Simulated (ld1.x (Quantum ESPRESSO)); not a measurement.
# PBE ultrasoft dataset for He (Z = 2), scalar-relativistic all-electron reference.

He (Z = 2), ultrasoft, made with ld1.x (Quantum ESPRESSO) 7.5 (PBE, scalar-relativistic). Core none, reference 1s1 (charge +1). Waves: 1s (bound): rcut 0.40, rcutus 0.55 bohr; 1s channel at -2.4 Ry: rcut 0.40, rcutus 0.55 bohr; 2p channel at 0.5 Ry: rcut 0.45, rcutus 0.50 bohr; 2p channel at 1.75 Ry: rcut 0.45, rcutus 0.50 bohr. Local part: all-electron potential smoothed inside 0.40 bohr (lloc = -1). Core correction: none. Augmentation charge: PSQ, radius 0.40 bohr.

Problem. Does the generator finish with these settings?

Solution. Yes, a potential is produced and its reference levels are reproduced.

Problem. Tests: 1s2; 1s1.5. Which has the largest error in its energy relative to the reference configuration, and how large is it?

Solution. 1s2, with -4.5 meV (all-electron minus pseudo) on -26.96 eV.

The ghost test of this file was not conclusive.

The run behind this took 1.5 s (wall time) on one thread (processor not recorded).
